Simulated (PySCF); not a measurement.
# Finite-field polarisability of Ag²⁺ (silver, charge +2)

[Kr] 4d9, 2D determinant. All numbers are calculated (PySCF 2.14, scalar relativity through the core potential, in def2-TZVPPD with the def2 core potential (28 electrons) (6s4p3d2f1g, 56 functions)). Frozen: 4s2 4p6. Energy changes in a uniform field (μhartree):

```json
{"axis": "x", "F (au)": "0.0068", "HF": "-100.336", "MP2": "-103.087", "CCSD": "-102.564", "CCSD(T)": "-103.102"}
{"axis": "x", "F (au)": "0.0136", "HF": "-402.455", "MP2": "-414.812", "CCSD": "-412.659", "CCSD(T)": "-414.981"}
{"axis": "z", "F (au)": "0.0065", "HF": "-99.845", "MP2": "-102.681", "CCSD": "-102.115", "CCSD(T)": "-102.743"}
{"axis": "z", "F (au)": "0.013", "HF": "-399.471", "MP2": "-410.829", "CCSD": "-408.565", "CCSD(T)": "-411.082"}
```

By symmetry the remaining axis equals x.

(1) Derive α along x at CCSD(T) from the two fields.

(2) And the mean polarisability at each level?

Results:

(1) With ΔE = −αF²/2 − γF⁴/24, α = −(16 ΔE(F) − ΔE(2F))/(6F²) = 4.450 bohr³.

(2) The components xx, yy, zz at CCSD(T) are 4.450, 4.450, 4.863, the third axis being equal by symmetry to one of the two computed. Means: HF 4.466, MP2 4.587, CCSD 4.563, CCSD(T) 4.588 bohr³.
